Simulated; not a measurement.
Problem. The table gives one normalised radial function P(r) = r R(r) (large component) of No+ in [Rn] 5f14 7s1 (r in bohr). All-electron calculation, Dirac Kohn-Sham, LDA (Slater exchange, Perdew-Wang correlation), spin-unpolarised, spherical densities, point nucleus. Program: a radial shooting solver on a logarithmic mesh with Libxc functionals.

| r | P |
|---|---|
| 0.001087 | 0.0000 |
| 0.001497 | 0.0000 |
| 0.002062 | 0.0000 |
| 0.002816 | 0.0000 |
| 0.003879 | 0.0000 |
| 0.005341 | 0.0000 |
| 0.007297 | 0.0001 |
| 0.01005 | 0.0002 |
| 0.01384 | 0.0007 |
| 0.01891 | 0.0022 |
| 0.02604 | 0.0066 |
| 0.03585 | 0.0186 |
| 0.04898 | 0.0473 |
| 0.06746 | 0.1116 |
| 0.0929 | 0.2306 |
| 0.1269 | 0.3949 |
| 0.1748 | 0.5387 |
| 0.2407 | 0.4982 |
| 0.3288 | 0.1526 |
| 0.4528 | -0.4336 |
| 0.6236 | -0.9221 |
| 0.8588 | -1.0321 |
| 1.173 | -0.8276 |
| 1.616 | -0.5241 |
| 2.225 | -0.2774 |
| 3.04 | -0.1261 |
| 4.186 | -0.0450 |
| 5.765 | -0.0114 |
| 7.875 | -0.0018 |
| 10.85 | -0.0001 |

Which n and l does it have? It may be an empty orbital.

Solution. n = 5, l = 3: the number of nodes gives n - l - 1 = 1, the rise at small r points to l (this Dirac orbital starts as r^gamma with gamma = sqrt((l + 1)^2 - (Z/c)^2) = 3.93; the j = 7/2 orbital of l + 1 starts with the same power, but with a smaller coefficient, and then steepens), and the extent must fit the shell. The curve is that of 5f7/2; the two j differ most near the nucleus, where j = l - 1/2 has the larger amplitude, and in heavy atoms j = l - 1/2 is also the more compact. 5f7/2: eigenvalue -11.840 eV, 1 radial node at r = 0.360 bohr, <r> = 1.08 bohr, 90 % of the charge inside 1.76 bohr.

Timing: the run behind this took 0.3 s of wall time on one thread (processor not recorded).
